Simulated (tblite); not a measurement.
Species: C6H13FOSi2.
Numbering: `[CH2:1]=[CH:2][Si@@H:3]1[C@H:4]([CH2:5][F:6])[CH2:7][Si@@H:8]1[O:9][CH3:10]` (hydrogens: H11, H12 on C1; H13 on C2; H14 on Si3; H15 on C4; H16, H17 on C5; H18, H19 on C7; H20 on Si8; H21, H22, H23 on C10)

Computed with GFN2-xTB (tblite), gas phase: L-BFGS steps from a force-field or distance-geometry start until the largest atomic force falls under 0.01 eV/Å.

The end geometry, which sets the zero of energy:
```
atom  x, y, z in Å
C1     -1.8055    1.5861    1.1598
C2     -2.1188    1.2719   -0.0884
Si3    -0.9288    0.4405   -1.2939
C4     -0.6422   -1.4342   -0.8444
C5     -1.6152   -2.0557    0.1355
F6     -2.8935   -2.0583   -0.3818
C7      0.7995   -1.3906   -0.2842
Si8     1.3459    0.3565   -0.9075
O9      1.8082    1.4373    0.2161
C10     3.0325    1.5773    0.8739
H11    -2.5124    2.0373    1.8406
H12    -0.8180    1.4107    1.5561
H13    -3.1231    1.4779   -0.4389
H14    -1.4672    0.5952   -2.6537
H15    -0.6602   -2.0377   -1.7558
H16    -1.3719   -3.1021    0.3596
H17    -1.6645   -1.4819    1.0675
H18     1.3849   -2.2509   -0.6051
H19     0.7664   -1.4297    0.8069
H20     2.4162    0.2118   -1.9093
H21     3.1659    0.7821    1.6109
H22     3.8622    1.5411    0.1649
H23     3.0349    2.5426    1.3812
```

Problem. These geometries come from the run, each turned onto the end geometry. Order them by energy, lowest first.
A.
```
atom  x, y, z in Å
C1     -1.8010    1.6317    1.1214
C2     -2.1274    1.2531   -0.1048
Si3    -0.9261    0.4386   -1.3115
C4     -0.6432   -1.4377   -0.8563
C5     -1.5783   -2.0083    0.1890
F6     -2.8783   -2.0130   -0.2714
C7      0.8249   -1.4184   -0.3641
Si8     1.3507    0.3539   -0.9261
O9      1.7749    1.4083    0.2368
C10     2.9834    1.5423    0.9244
H11    -2.5187    2.0527    1.8105
H12    -0.7906    1.5473    1.4878
H13    -3.1547    1.3704   -0.4283
H14    -1.4842    0.6040   -2.6641
H15    -0.7233   -2.0635   -1.7479
H16    -1.3378   -3.0479    0.4448
H17    -1.5779   -1.3970    1.0983
H18     1.3963   -2.2481   -0.7770
H19     0.8563   -1.5339    0.7212
H20     2.4461    0.2376   -1.9033
H21     3.1093    0.7298    1.6435
H22     3.8285    1.5300    0.2334
H23     2.9662    2.4953    1.4539
```
B.
```
atom  x, y, z in Å
C1     -1.7921    1.7942    1.0204
C2     -2.1578    1.2125   -0.1121
Si3    -0.9439    0.4190   -1.3197
C4     -0.6467   -1.4563   -0.8744
C5     -1.4825   -1.9645    0.2830
F6     -2.8235   -1.9506   -0.0373
C7      0.8621   -1.4530   -0.5174
Si8     1.3361    0.3713   -0.9613
O9      1.7152    1.3529    0.2814
C10     2.8910    1.4426    1.0308
H11    -2.5062    2.2125    1.7152
H12    -0.7542    1.8844    1.2985
H13    -3.2138    1.1447   -0.3463
H14    -1.4700    0.5666   -2.6874
H15    -0.8340   -2.1094   -1.7298
H16    -1.2451   -3.0018    0.5493
H17    -1.3732   -1.3208    1.1631
H18     1.3974   -2.2295   -1.0622
H19     0.9953   -1.6805    0.5424
H20     2.4455    0.3721   -1.9301
H21     3.0000    0.5673    1.6745
H22     3.7657    1.5147    0.3807
H23     2.8301    2.3387    1.6490
```
C.
```
atom  x, y, z in Å
C1     -1.9310    2.2128    0.7269
C2     -2.2296    1.1925   -0.0629
Si3    -1.0075    0.3948   -1.2560
C4     -0.6233   -1.4761   -0.8574
C5     -1.2472   -1.9716    0.4334
F6     -2.6232   -1.9882    0.3422
C7      0.9240   -1.4471   -0.7375
Si8     1.2835    0.4406   -0.9713
O9      1.6468    1.2450    0.3985
C10     2.7934    1.1547    1.1932
H11    -2.6494    2.6522    1.4032
H12    -0.9470    2.6536    0.7310
H13    -3.2298    0.7769   -0.0237
H14    -1.5526    0.5307   -2.6177
H15    -0.9391   -2.1532   -1.6542
H16    -0.9444   -2.9998    0.6712
H17    -1.0020   -1.3119    1.2736
H18     1.3798   -2.0860   -1.4921
H19     1.2412   -1.8444    0.2286
H20     2.3669    0.6427   -1.9492
H21     2.9549    0.1283    1.5318
H22     3.6760    1.4799    0.6374
H23     2.6548    1.8008    2.0609
```
D.
```
atom  x, y, z in Å
C1     -2.0457    2.2363    0.5541
C2     -2.3061    1.1097   -0.0966
Si3    -1.0148    0.3796   -1.2509
C4     -0.6810   -1.5212   -0.9161
C5     -1.2341   -1.9299    0.4391
F6     -2.6010   -1.7752    0.5107
C7      0.8631   -1.5139   -0.7456
Si8     1.1581    0.3732   -0.5815
O9      1.5565    0.8495    0.9276
C10     2.8987    1.1666    1.1645
H11    -2.6903    2.7077    1.2894
H12    -1.1163    2.7569    0.3635
H13    -3.1917    0.5318    0.1328
H14    -1.1704    0.6776   -2.6904
H15    -1.0338   -2.2523   -1.6541
H16    -1.0532   -2.9905    0.6852
H17    -0.8272   -1.2785    1.2223
H18     1.3519   -1.9266   -1.6177
H19     1.2150   -2.1780    0.0494
H20     2.2164    0.8682   -1.4747
H21     3.4403    0.2414    1.3823
H22     3.3101    1.6777    0.2804
H23     2.9508    1.8170    2.0364
```
E.
```
atom  x, y, z in Å
C1     -2.0789    2.2970    0.6066
C2     -2.2823    1.1665   -0.0508
Si3    -0.9937    0.3788   -1.1699
C4     -0.6728   -1.5109   -0.8587
C5     -1.2532   -1.9854    0.4610
F6     -2.6317   -1.9249    0.4387
C7      0.8769   -1.5371   -0.8193
Si8     1.2859    0.3532   -0.7755
O9      1.7060    0.9748    0.6693
C10     2.9622    1.2099    1.2313
H11    -2.8242    2.7578    1.2375
H12    -1.1405    2.8232    0.5347
H13    -3.2327    0.6567    0.0406
H14    -1.4563    0.5457   -2.5622
H15    -1.0535   -2.1740   -1.6385
H16    -0.9941   -3.0299    0.6779
H17    -0.9334   -1.3478    1.2927
H18     1.2645   -1.9942   -1.7299
H19     1.2368   -2.1467    0.0100
H20     2.3415    0.6823   -1.7524
H21     3.4589    0.2731    1.4894
H22     3.6015    1.7641    0.5404
H23     2.8085    1.7949    2.1371
```

Solution. A (0.004 eV), B (0.009 eV), C (0.026 eV), E (0.060 eV), D (0.336 eV).

In the order of the answer:

```
step  E above end (eV)  largest force (eV/Å)  rms force component (eV/Å)  rms distance from end (Å)  rms bond change (Å)  bond most changed (Å)
 192             0.004                  0.04                       0.012                      0.092                0.001          Si3–C4 +0.002
 174             0.009                  0.03                       0.012                      0.280                0.001           C4–C7 +0.003
 101             0.026                  0.02                       0.007                      0.665                0.002           C4–C7 +0.005
  31             0.060                  0.10                       0.031                      0.776                0.003          Si3–C4 -0.007
   7             0.336                  0.54                       0.161                      0.812                0.010         Si3–Si8 -0.035
```

What follows is the cost of the whole relaxation. Hardware: one thread, Arm Neoverse N1 (aarch64) (shared host). Cost: 4.4 s of wall time.
